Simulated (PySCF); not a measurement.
**Structure elucidation problem**

An unknown has the formula C5H12O2Si. Its calculated NMR data are:

¹H NMR (400 MHz, computed): δ 5.07 (m, 1H), 4.42 (m, 2H), 4.19 (m, 2H), 2.20 (m, 1H), 1.28 (m, 1H), 1.09 (t, 3H), 0.40 (m, 2H).

¹³C{¹H} NMR (computed): δ 67.3 (CH2, 2C), 36.7 (CH2), 10.4 (CH2), 7.0 (CH3).

[PySCF: shieldings: GIAO PBE0/pcSseg-1; geometry: GFN2-xTB; in vacuum; one conformer; no relativistic terms; one averaged value for each set of equivalent atoms]

Shifts are taken against calculated references (same method and geometry level): TMS for ¹H and ¹³C.

Question: Which of these isomers gave the spectra?
A. CO[C@@H]1[C@H]([SiH3])[C@@H]1OC
B. CC[SiH]1OCCCO1
C. CC/C=C\CO[SiH2]O
D. CC(C)CC(=O)O[SiH3]

Answer: B. 

The formula gives 1 degree of unsaturation (1 ring in the answer). 4 carbon signals for 5 carbons: some carbons are equivalent by symmetry or fast rotation. Carbon types of the structure: 4 × CH2, 1 × CH3, leaving 1 H on heteroatoms. δC 67.3: sp3 CH2 bonded to O; deshielded by the electronegative neighbour. δC 36.7: sp3 CH2 in a ring; saturated and bonded to C and H only. δC 10.4: sp3 CH2 bonded to Si; an electropositive neighbour leaves it electron-rich and shielded. δH 4.42, 4.19: hydrogen on an sp3 CH2 bonded to O; its carbon carries O, hence the downfield position. δH 0.40: hydrogen on an sp3 CH2 bonded to Si; an electropositive neighbour shields it, as in TMS itself.

The others: CO[C@@H]1[C@H]([SiH3])[C@@H]1OC would give 3 carbon signals, not 4; CC/C=C\CO[SiH2]O would give 5 carbon signals, not 4; CC(C)CC(=O)O[SiH3] would give 4 signals for carbon-bound and other non-exchanging H, not 7.

Shifts are as computed. Against solution values, carbons near 30 ppm lie about +3 ppm off and those near 130 ppm about +5 ppm. Of 1211 compounds with measured shifts, 218 miss one by over three times the rms of a fit or turn the order of signals round; such compounds aren't used in these exercises. Multiplicities follow the n + 1 count of equivalent neighbours, as no J values were calculated; m marks all less simple cases, F and P coupling included.

Timing: 4 timed runs behind this (PBE0/pcSseg-1 NMR shielding; inputs of 20 atoms) took 33 s to 2.7 min of wall time each, on one thread of various Arm Neoverse and Intel Xeon processors. The hosts were shared with other jobs, which can slow a run.
